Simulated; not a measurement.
Species: the protactinium ion Pa35+. Configuration: [Kr] 4d10 4f10. Calculated with a radial shooting solver on a logarithmic mesh with Libxc functionals: scalar-relativistic Kohn-Sham, XLYP, spin-polarised, spherical densities, point nucleus; open shells are filled with parallel spins first (spin-orbit coupling, left out, can overturn this in heavy ions).

Normalised radial functions P(r) = r R(r), r in bohr:

```
   r/bohr * 4p down, o 4d down (the largest magnitude, 2.02, reaches the edge; | marks zero, & curves that meet)
0.0006217                             &
0.0007903                             &
 0.001013                             &
 0.001287                             &
 0.001637                             &
 0.002081                             &
 0.002645                             o*
 0.003389                             o*
 0.004309                             o*
 0.005477                             o *
 0.006963                             o  *
 0.008923                             o   *
  0.01134                             o     *
  0.01442                             |o     *
  0.01833                             |o       *
   0.0233                             | o        *
  0.02986                             |   o       *
  0.03796                             |     o   *
  0.04826                             |      * o
  0.06135                             *            o
  0.07862                    *        |              o
  0.09995              *              |              o
   0.1271              *              |          o
   0.1615                      *      |o
   0.2053                 o           |       *
   0.2631       o                     |                      *
   0.3345   o                         |                          *
   0.4252        o                    |                    *
   0.5406                 o           |          *
   0.6927                        o    |   *
   0.8806                            o|*
    1.119                             &
```

4p down: eigenvalue -2116.9 eV, 2 radial nodes at r = 0.0613, 0.181 bohr, <r> = 0.340 bohr, 90 % of the charge inside 0.488 bohr. 4d down: eigenvalue -1786.7 eV, 1 radial node at r = 0.165 bohr, <r> = 0.347 bohr, 90 % of the charge inside 0.508 bohr.

The calculation behind this took 0.25 s of wall time on one thread (processor not recorded).
